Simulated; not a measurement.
Basis sets compared for closo-2,3-C2B3 (C2H5B3). Total charge 0; singlet. Geometry PBE0-D4/def2-SVP. The program on 4 threads of AMD EPYC 9R45 on a shared host; times are rough, and most runs start from earlier orbitals.

| atom | x (Å) | y (Å) | z (Å) |
| --- | --- | --- | --- |
| C1 | 0.190 | -0.563 | -0.669 |
| C2 | 0.449 | 0.049 | 0.772 |
| B3 | -0.762 | -0.865 | 0.504 |
| B4 | 0.747 | 0.904 | -0.518 |
| B5 | -0.820 | 0.697 | -0.149 |
| H6 | 0.611 | -1.283 | -1.370 |
| H7 | 1.146 | -0.019 | 1.607 |
| H8 | -1.382 | -1.755 | 0.993 |
| H9 | 1.665 | 1.529 | -0.948 |
| H10 | -1.845 | 1.304 | -0.221 |

B3LYP takes the VWN-RPA correlation.

Binding counts from free atoms (C triplet, B doublet, H doublet) in the same basis, without a counterpoise term.

```csv
level,functions,energy (Eh),HOMO (eV),LUMO (eV),binding per atom (eV),wall time
HF/STO-3G,30,-150.6977,-8.00,6.72,4.14,0.1 s
HF/6-31G,55,-152.4759,-9.31,3.56,2.91,0.15 s
PBE-D4/def2-SVP,95,-153.3496,-6.08,-1.23,4.38,0.3 s
PBE-D4/def2-TZVP (with forces),185,-153.5082,-6.12,-1.36,4.32,0.75 s
r2SCAN-D4/def2-TZVP,185,-153.6341,-6.26,-1.12,4.24,0.9 s
B3LYP-D4/6-31G,55,-153.6282,-6.76,-0.30,4.03,0.25 s
B3LYP-D4/def2-TZVP,185,-153.7448,-6.92,-0.62,4.15,0.65 s
PBE0-D4/def2-SVP,95,-153.3794,-7.14,-0.28,4.32,0.35 s
PBE0-D4/def2-TZVP,185,-153.5351,-7.14,-0.41,4.26,0.7 s
```

**Question.** Estimate the rows for PBE-D4/def2-TZVPD, r2SCAN-D4/def2-TZVPD, PBE0-D4/def2-TZVPD.

**Answer.** 
```tsv
level	functions	energy (Eh)	HOMO (eV)	LUMO (eV)	binding per atom (eV)	wall time
PBE-D4/def2-TZVPD	230	-153.5087	-6.12	-1.40	4.32	0.85 s
r2SCAN-D4/def2-TZVPD	230	-153.6345	-6.27	-1.15	4.24	1.4 s
PBE0-D4/def2-TZVPD	230	-153.5355	-7.14	-0.48	4.26	0.95 s
```
